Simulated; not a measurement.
C3H12AlAs (SMILES [AsH3].[CH3][Al]([CH3])[CH3]), singlet, at the geometry of the source list, atoms displaced at random by about 0.03 Å a coordinate; HF/STO-3G, gradient.

Here is a job for the program.
Input:
```yaml
crystal:
  periodic: [false, false, false]
  atoms:
    - {symbol: Al, position_ang: [-0.58116831, 0.40105816, 0.53222130]}
    - {symbol: C, position_ang: [0.15553195, 2.21896284, -0.14136808]}
    - {symbol: H, position_ang: [0.93859912, 2.13557060, -0.82348305]}
    - {symbol: H, position_ang: [0.53931426, 2.80177178, 0.65944213]}
    - {symbol: H, position_ang: [-0.60719698, 2.69444375, -0.59276420]}
    - {symbol: C, position_ang: [0.23548433, -0.46065850, 2.09510614]}
    - {symbol: H, position_ang: [0.63964907, 0.21254166, 2.83938262]}
    - {symbol: H, position_ang: [1.09907189, -1.11151040, 1.87900369]}
    - {symbol: H, position_ang: [-0.48730809, -1.11789230, 2.70490938]}
    - {symbol: C, position_ang: [-2.03606671, -0.40475296, -0.39250327]}
    - {symbol: H, position_ang: [-2.85373578, 0.27766048, -0.71364157]}
    - {symbol: H, position_ang: [-2.50740400, -1.21743461, 0.14234437]}
    - {symbol: H, position_ang: [-1.82699803, -0.94112561, -1.33195888]}
    - {symbol: As, position_ang: [1.46201030, -0.99632984, -1.31847145]}
    - {symbol: H, position_ang: [2.05105133, -0.47586249, -2.51997273]}
    - {symbol: H, position_ang: [1.08921601, -2.27443249, -2.06865043]}
    - {symbol: H, position_ang: [2.75702063, -1.70621264, -1.02942645]}
basis:
  gaussian:
    orbitals: STO-3G
hamiltonian:
  xc: hf
output: {forces: true}
```

It wrote (shortened):

```
Functional definition: HF
646 factors; integrals over basis functions are off by at most 6.2e-5 eV
mean field evaluation 1: about -69864.6039 eV, gradient 1.6e1 eV
mean field evaluation 2: about -69864.7314 eV, gradient 1.6e1 eV
mean field evaluation 4: about -69865.8014 eV, gradient 9.4e-1 eV
mean field evaluation 8: about -69865.8043 eV, gradient 1.4e-5 eV
mean field -69865.80429872 eV, -2567.5209512348 hartree, gradient 2.6e-5 eV, S^2 0.000000; 0 other end points of the search recorded, 0 dependent functions left out
the calculation of the forces begins
reference -69865.80429872 eV, -2567.5209512348 hartree; 38, 38 occupied and 16, 16 virtual orbitals, 646 factors
Total energy: -69865.80429872 eV, -2567.5209512348 hartree
Atom 0 at    -0.581168     0.401058     0.532221 Å, force     2.904457     1.535365    -0.967081 eV/Å
Atom 1 at     0.155532     2.218963    -0.141368 Å, force     0.092589    -5.169078     3.772592 eV/Å
Atom 2 at     0.938599     2.135571    -0.823483 Å, force     1.357423    -0.501104    -1.418454 eV/Å
Atom 3 at     0.539314     2.801772     0.659442 Å, force    -0.011998     0.684246     0.754579 eV/Å
Atom 4 at    -0.607197     2.694444    -0.592764 Å, force    -3.037952     2.449238    -1.822265 eV/Å
Atom 5 at     0.235484    -0.460659     2.095106 Å, force    -1.340250    -1.550111     1.257218 eV/Å
Atom 6 at     0.639649     0.212542     2.839383 Å, force    -0.159475     0.585447    -0.106531 eV/Å
Atom 7 at     1.099072    -1.111510     1.879004 Å, force    -0.839799     0.348586    -0.356675 eV/Å
Atom 8 at    -0.487308    -1.117892     2.704909 Å, force     1.427741     1.390086    -1.649867 eV/Å
Atom 9 at    -2.036067    -0.404753    -0.392503 Å, force    -1.697145    -0.557629    -1.724100 eV/Å
Atom 10 at    -2.853736     0.277660    -0.713642 Å, force     0.890269    -0.454014     0.850699 eV/Å
Atom 11 at    -2.507404    -1.217435     0.142344 Å, force    -0.252820     0.335143     0.828757 eV/Å
Atom 12 at    -1.826998    -0.941126    -1.331959 Å, force     0.865765     0.856496     0.471960 eV/Å
Atom 13 at     1.462010    -0.996330    -1.318471 Å, force     1.170834    -3.265149    -0.983572 eV/Å
Atom 14 at     2.051051    -0.475862    -2.519973 Å, force    -0.071059     0.793521    -0.415279 eV/Å
Atom 15 at     1.089216    -2.274432    -2.068650 Å, force    -0.405515     1.525136     0.908324 eV/Å
Atom 16 at     2.757021    -1.706213    -1.029426 Å, force    -0.893066     0.993820     0.599694 eV/Å
Dipole moment:     0.172090    -0.215384    -0.215076 e Å
```
